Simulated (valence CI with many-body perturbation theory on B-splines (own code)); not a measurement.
The numbers below are computed, except where a source is named.
Ladder of approximations for Mt⁶⁹⁺

Level of theory: configuration interaction combined with many-body perturbation theory (CI+MBPT): four valence electrons over a frozen Dirac-Fock core [Kr], a basis of 9 s, 9 p, 10 d, 8 f, 5 g, 3 h, 1 i functions for each j, with the one-electron correlation potential Σ1 (screened to all orders), the two-electron term Σ2, the three-electron term Σ3, Breit, model QED; selected single and double excitations, second order for the rest (own B-spline code, finite nucleus).

The last digits are not significant, and no measured levels were compared; by estimate large intervals hold to a few tenths of a per cent, small ones and those within an open d or f shell to about a per cent. The list stops below the first excitations out of the core. Only levels of the ground parity were solved; by the run's estimate the other parity begins above the list, which can be wrong where configurations are misplaced.

Each rung adds one term. CI alone is the Dirac-Coulomb CI over the frozen core; QED comes last and gives the full result, which names the levels. Energies are above (4d3/2^4) J=0 on the same rung, in cm⁻¹.

Levels are named by their leading jj configuration (3d3/2^4 stands for four electrons in 3d with j = 3/2), which in mixed levels can hold well under half, so a name can repeat and another be missing.

```
              Level  CI alone
(4d3/2^3 4d5/2) J=1   1074460
(4d3/2^3 4d5/2) J=4   1151530
(4d3/2^3 4d5/2) J=2   1170070
(4d3/2^3 4d5/2) J=3   1186760
```

Q: What do these energies become with core correlation, Breit and QED?

A: (4d3/2^3 4d5/2) J=1 1065360 (-9090); (4d3/2^3 4d5/2) J=4 1133080 (-18452); (4d3/2^3 4d5/2) J=2 1155530 (-14542); (4d3/2^3 4d5/2) J=3 1170370 (-16390).

Q: How does the ionisation energy move along the ladder, and which term matters most?

A: CI alone 5162.1, + Σ1 5165.4, + Σ2 5168.6, + Σ3 5168.5, + Breit 5162.6, + QED 5162.9 eV. The largest step is Breit, -5.9 eV. NIST lists 5160 ± 50 eV (theoretical).

The calculation behind this took 73 s on one thread of Arm Neoverse V1. The host was shared, so the time is rough.
